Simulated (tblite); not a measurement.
Here is a computed GFN2-xTB geometry (Å):
```
atom  x, y, z in Å
C1    -3.7317   -0.1698    0.1873
C2    -2.7851    0.9469    0.5783
S3    -1.1211    0.3400    1.0123
Si4   -0.3145   -0.2210   -0.9088
Si5    1.9833   -0.2548   -0.5923
Si6    2.7033   -2.1358    0.5856
Si7    2.7863    1.7828    0.2134
H8    -3.7935   -0.9075    0.9847
H9    -4.7263    0.2349    0.0065
H10   -3.3868   -0.6650   -0.7182
H11   -3.1366    1.4592    1.4737
H12   -2.6712    1.6744   -0.2257
H13   -0.9717   -1.4783   -1.2852
H14   -0.8884    0.7752   -1.8203
H15    2.4728   -0.4036   -1.9857
H16    3.4611   -1.7680    1.7844
H17    1.5916   -2.9838    1.0207
H18    3.5862   -2.9877   -0.2154
H19    2.2067    2.9330   -0.4853
H20    2.4870    1.9470    1.6354
H21    4.2397    1.8990    0.0635
```

Charge 0, singlet.

Problem. Read off the bonds between heavy atoms and their formal orders.

Solution. C1–C2 1.52 Å (single); C2–S3 1.82 Å (single); S3–Si4 2.16 Å (single); Si4–Si5 2.32 Å (single); Si5–Si6 2.33 Å (single); Si5–Si7 2.33 Å (single). Bonds to hydrogen (Å): C1–H8 1.09; C1–H9 1.09; C1–H10 1.09; C2–H11 1.09; C2–H12 1.09; Si4–H13 1.47; Si4–H14 1.47; Si5–H15 1.48; Si6–H16 1.47; Si6–H17 1.46; Si6–H18 1.47; Si7–H19 1.47; Si7–H20 1.46; Si7–H21 1.47.

Problem. Give the structure as a SMILES string.

Solution. `CCS[SiH2][SiH]([SiH3])[SiH3]`, C2H14SSi4.

Problem. What is the point group of this geometry?

Solution. C1 (no symmetry element, even within 0.4 Å).

Problem. Describe the place of each heavy atom.

Solution. C1: methyl carbon; C2: sp3 carbon bound to sulfur; S3: sulfur bonded to C and Si; Si4: SiH2 silicon; Si5: SiH silicon; Si6/Si7: SiH3 silicon.

Problem. What is the arrangement about C2?

Solution. It has 4 neighbours (C1, S3, H11, H12) and is distorted tetrahedral (angles from 104.8° to 112.7°).

Problem. What is the arrangement about Si4?

Solution. It has 4 neighbours (S3, Si5, H13, H14) and is distorted tetrahedral (angles from 103.3° to 118.8°).

Time and hardware: the GFN2-xTB geometry optimisation behind this (21 atoms in its input) needed 1.1 s (wall time) on one thread of Arm Neoverse V2, with a peak memory of 0.18 GiB. The host was shared with other jobs, which can slow a run.
